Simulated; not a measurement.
Results of a calculation; reference values are marked as such.
Minus the highest occupied eigenvalue as an estimate of the ionisation energy, No20+ to No39+. The LB94 potential has the -1/r tail that LDA and GGA lack but no energy functional. Level of theory: non-relativistic Kohn-Sham, LB94 model potential, spin-polarised, spherical densities, point nucleus; open shells are filled with parallel spins first (spin-orbit coupling, left out, can overturn this in heavy ions); relativity is left out, which matters for an element this heavy (a radial shooting solver on a logarithmic mesh with Libxc functionals).

| species | configuration | HOMO | -e(HOMO) (eV) | <r> (bohr) | IE, NIST (eV) | kind |
|---|---|---|---|---|---|---|
| No20+ | [Hg] 5f2 | 6s down | 403.76 | 1.11 | 448 | theory |
| No21+ | [Hg] 5f1 | 6s down | 428.04 | 1.09 | 475 | theory |
| No22+ | [Hg] | 6s | 452.73 | 1.08 | 496 | theory |
| No23+ | [Xe] 4f14 5d10 6s1 | 6s up | 474.75 | 1.07 | 520 | theory |
| No24+ | [Xe] 4f14 5d10 | 5d | 711.94 | 0.659 | 701 | theory |
| No25+ | [Xe] 4f14 5d9 | 5d down | 746.06 | 0.654 | 734 | theory |
| No26+ | [Xe] 4f14 5d8 | 5d down | 780.60 | 0.648 | 768 | theory |
| No27+ | [Xe] 4f14 5d7 | 5d down | 815.57 | 0.643 | 805 | theory |
| No28+ | [Xe] 4f14 5d6 | 5d down | 850.97 | 0.638 | 840 | theory |
| No29+ | [Xe] 4f14 5d5 | 5d up | 890.27 | 0.635 | 875 | theory |
| No30+ | [Xe] 4f14 5d4 | 5d up | 926.39 | 0.630 | 934 | theory |
| No31+ | [Xe] 4f14 5d3 | 5d up | 962.90 | 0.625 | 969 | theory |
| No32+ | [Xe] 4f14 5d2 | 5d up | 999.82 | 0.620 | 1010 | theory |
| No33+ | [Xe] 4f14 5d1 | 5d up | 1037.2 | 0.615 | 1045 | theory |
| No34+ | [Xe] 4f14 | 5p | 1200.7 | 0.594 | 1220 | theory |
| No35+ | [Kr] 4d10 4f14 5s2 5p5 | 5p down | 1239.8 | 0.590 | 1260 | theory |
| No36+ | [Kr] 4d10 4f14 5s2 5p4 | 5p down | 1279.3 | 0.586 | 1300 | theory |
| No37+ | [Kr] 4d10 4f14 5s2 5p3 | 5p up | 1321.1 | 0.585 | 1350 | theory |
| No38+ | [Kr] 4d10 4f14 5s2 5p2 | 5p up | 1361.1 | 0.581 | 1500 | theory |
| No39+ | [Kr] 4d10 4f14 5s2 5p1 | 5p up | 1401.5 | 0.577 | 1550 | theory |

Reference values: NIST Atomic Spectra Database (exp. = measured, semi-emp. = semi-empirical, theory = theoretical value adopted there). Relativity is left out here, which matters for elements this heavy. Open shells are spherical and high-spin; term and fine-structure splittings are not resolved. For the highly charged ions the gap to NIST does not measure LB94 alone. Relativity, which these runs lack, binds the s electron of No23+ more strongly by about 4.8 eV (Dirac minus Schroedinger energy of a one-electron ion with the same level; inner penetration adds to it), while NIST minus -e(HOMO) is 45.246 eV. Steps in the NIST column where removal passes from j = l + 1/2 to j = l - 1/2 have no counterpart in these runs.

Time and hardware: 20 timed runs behind this took 0.18 to 0.26 s of wall time each (median 0.21 s), on one thread (processor not recorded).
